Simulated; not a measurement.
Molecule: KF, charge 0, multiplicity 1. 
Coordinates optimised at B3LYP-D3(BJ)/def2-TZVP:
```
K
F 1 2.2019
```

Quantity: vertical electron affinity (to the doublet state of charge -1; a negative value means that the extra electron is unbound and the number depends on the basis; each state is the SCF solution reached for its spin), in eV. Frozen core in correlated methods unless marked; unrestricted references for open shells; no spin-orbit coupling. Frozen are the shells of the preceding noble gas and the d and f shells that filled before the atom's block. The outer core of K, Ca and their heavier congeners is not correlated, a term that matters for these elements. Non-relativistic. Only the aug- sets hold the full diffuse shells that anions need, so the other rows hang on the basis. Basis-set limits of correlation are two-point, X^-3; Hartree-Fock from the larger set. [CCSD(T)-MP2]/basis is that difference in the basis named.

| level | program | vertical electron affinity (eV) |
|---|---|---|
| B3LYP/def2-TZVPD | unnamed code | 0.40 |
| PBE0/def2-TZVPD | unnamed code | 0.39 |
| RI-MP2/def2-TZVPPD | unnamed code | 0.19 |
| RI-MP2/def2-QZVPPD | unnamed code | 0.18 |
| SCS-MP2/def2-SVPD | unnamed code | 0.23 |
| CCSD/def2-SVPD | unnamed code | 0.24 |
| CCSD(T)/def2-SVPD | unnamed code | 0.24 |
| CCSD(T)/def2-QZVPPD | unnamed code | 0.19 |
| RI-MP2/CBS(def2-TZVPPD,def2-QZVPPD)+[CCSD(T)-MP2]/def2-QZVPPD | unnamed code | 0.19 |
